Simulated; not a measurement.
Question: Fr62+, 25 electrons, occupied as [Ar] 3d6 6s1 (not the ground configuration). All-electron calculation, Dirac Kohn-Sham, PBEsol, spin-unpolarised, spherical densities, finite nucleus; open shells fill j = l - 1/2 first; Fermi nuclear charge, rms radius 5.6951 fm. Program: a radial shooting solver on a logarithmic mesh with Libxc functionals. Some entries of the table are withheld. Estimate them.

orbital  occ.  eigenvalue (eV)  <1/r> (bohr^-1)  <r^2> (bohr^2)
1s1/2       2        -105445.6            111.2       0.0003058
2s1/2       2        -22745.34            27.94             (1)
2p1/2       2        -22097.26            27.88        0.003133
2p3/2       4        -19163.64            21.46        0.004280
3s1/2       2        -8448.093            10.64         0.02729
3p1/2       2              (2)              (3)             (4)
3p3/2       4              (5)              (6)             (7)
3d3/2       4        -7041.575            8.718         0.02183
3d5/2       2        -6883.837            8.354         0.02319
6s1/2       1        -1748.233            2.135          0.5958

Answer: 
(1) 2s1/2 <r^2> (bohr^2): 0.004506
(2) 3p1/2 eigenvalue (eV): -8175.899
(3) 3p1/2 <1/r> (bohr^-1): 10.56
(4) 3p1/2 <r^2> (bohr^2): 0.02440
(5) 3p3/2 eigenvalue (eV): -7447.666
(6) 3p3/2 <1/r> (bohr^-1): 8.848
(7) 3p3/2 <r^2> (bohr^2): 0.02957

Cost: the calculation behind this took 0.06 s on one thread (processor not recorded).
